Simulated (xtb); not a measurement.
The aim was a calculation of F₃Gd, multiplicity 8, geometry from GFN2-xTB (such geometries of metal compounds can be far from the true shape) (GFN-xTB holds the 4f electrons in the core, so unpaired electrons go into valence orbitals and the state isn't the physical one) with GFN2-xTB with ALPB(water) (xtb 6.7.1).

The xtb input:
```
$ xtb mol.xyz --gfn 2 --chrg 0 --uhf 7 --alpb water --json

# file mol.xyz
4
Gd    0.16090987   -0.19183516   -0.35220894
F    -1.72584718   -0.05273151    0.73507864
F    -0.65338502    1.74166647    0.24770069
F     1.23498424   -0.32477386    1.52181756
```

It wrote (shortened):

```
########################################################################
[ERROR] Program stopped due to fatal error
-2- reading geometry input 'mol.xyz' failed
-1- Error: Atom number missmatch in xyz file
 --> mol.xyz:1:1
  |
1 | 4
  | ^ found 3 atoms in input
  |
########################################################################
```

Diagnose this run.

The XYZ file lacks its comment line. The program stops before any SCF cycle: `-1- Error: Atom number missmatch in xyz file`. Mend: add the second line.
```diff
 4
+
```
The mended run converges to -14.87023 Eh.
